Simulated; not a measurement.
Consider the redistribution: `CCO[Si](C)(OCC)OCC` + `[CH3][Al]([F])[F]` → `CCO[Si](C)(C)OCC` + `CC[O][Al]([F])[F]`.

Isolated molecules relaxed with PBE0-D4/def2-TZVP; ΔE leaves out vibrations. CCSD(T)/CBS adds triple-zeta CCSD(T) − MP2 to the extrapolated MP2 energy (def2 sets, frozen cores). DFT in def2-TZVPP. One conformer a species, not always the lowest.

`CCO[Si](C)(OCC)OCC`:

```xyz
29

C     1.718   -0.238    3.463
C     0.961   -0.887    2.331
O     0.923   -0.004    1.228
Si    0.157   -0.287   -0.184
C     0.932   -1.707   -1.095
O     0.220    1.083   -1.066
C     1.400    1.768   -1.434
C     1.036    3.017   -2.197
O    -1.410   -0.589    0.153
C    -2.442   -0.735   -0.802
C    -3.755   -0.943   -0.090
H     1.759   -0.906    4.327
H     2.740   -0.004    3.157
H     1.229    0.690    3.765
H    -0.061   -1.130    2.645
H     1.449   -1.828    2.043
H     1.978   -1.498   -1.334
H     0.409   -1.906   -2.034
H     0.903   -2.622   -0.497
H     1.974    2.022   -0.536
H     2.032    1.119   -2.056
H     0.419    3.674   -1.579
H     1.936    3.561   -2.491
H     0.472    2.766   -3.098
H    -2.229   -1.591   -1.457
H    -2.488    0.160   -1.434
H    -3.716   -1.839    0.533
H    -4.567   -1.058   -0.813
H    -3.980   -0.089    0.551
```

`[CH3][Al]([F])[F]`:

```xyz
7

C    -0.746   -0.438    0.268
Al    0.831    0.506   -0.306
F     2.319   -0.192   -0.246
F     0.777    2.045   -0.881
H    -1.645    0.171    0.158
H    -0.879   -1.356   -0.311
H    -0.657   -0.736    1.317
```

`CCO[Si](C)(C)OCC`:

```xyz
25

C    -1.199   -2.930   -0.686
C    -1.280   -1.628    0.073
O     0.010   -1.259    0.513
Si    0.402    0.260    1.019
C     2.204    0.163    1.455
C    -0.676    0.822    2.422
O     0.119    1.344   -0.188
C     0.737    1.281   -1.457
C    -0.034    2.133   -2.435
H    -0.782   -3.716   -0.052
H    -2.192   -3.242   -1.018
H    -0.557   -2.823   -1.563
H    -1.705   -0.843   -0.566
H    -1.948   -1.738    0.938
H     2.585    1.137    1.770
H     2.367   -0.547    2.270
H     2.795   -0.174    0.600
H    -0.597    0.143    3.275
H    -0.387    1.822    2.755
H    -1.724    0.866    2.115
H     0.778    0.242   -1.811
H     1.773    1.638   -1.381
H    -1.058    1.769   -2.537
H     0.441    2.112   -3.419
H    -0.073    3.169   -2.091
```

`CC[O][Al]([F])[F]`:

Cartesian coordinates in Å:
```
C -0.361 -1.219 -0.587
C -1.060 -0.030 0.033
O -0.228 1.099 0.121
Al 1.330 1.452 0.580
F 1.892 2.976 0.396
F 2.344 0.339 1.231
H -1.043 -2.071 -0.658
H 0.499 -1.526 0.015
H -0.013 -0.980 -1.595
H -1.430 -0.290 1.032
H -1.931 0.250 -0.569
```

```json
{"level": "r2SCAN-D4", "ΔE (kJ/mol)": "-10.3"}
{"level": "CCSD/def2-TZVPP", "ΔE (kJ/mol)": "-10.9"}
```

What does CCSD(T)/CBS give? (An estimate is asked.)

The calculation gave: -10.0 kJ/mol. The listed levels differ from it by -0.3, -0.9 kJ/mol.

Largest T1 diagnostic among the species: 0.012.

In def2-TZVPP, CCSD(T) changes the Hartree–Fock value by −5.7 kJ/mol (the triples alone add −0.2 kJ/mol) and MP2 changes it by −8.6 kJ/mol.

CCSD(T)/CBS has its own doubt, a few kJ/mol and more with outer-core shells, so smaller differences from it don't rank the levels.

Wall times of runs on species here (7 to 29 atoms): PBE0-D4/def2-TZVPP single point (4 runs), 1.9 to 29 s each on 2 to 5 threads, plus one NVIDIA H100 GPU for 2 of the runs; r2SCAN-D4/def2-TZVPP single point (4 runs), 3.6 to 11 s each on 2 to 5 threads, plus one NVIDIA H100 GPU for 2 of the runs; PBE0-D4/def2-TZVP relaxation (4 runs), 16 to 69 s each on 2 to 5 threads, plus one NVIDIA H100 GPU for 2 of the runs; PBE0-D4/def2-TZVP vibrational analysis (2 runs), 55 s to 2.4 min each on 2 to 4 threads; CCSD(T)/def2-TZVPP single point (4 runs), 32 s to 20 min each on 2 to 5 threads, plus one NVIDIA H100 GPU for 2 of the runs. They ran on AMD EPYC 7R13 or Arm Neoverse V2 (where recorded). Some hosts and some GPUs were shared with other jobs. The program was a development build.
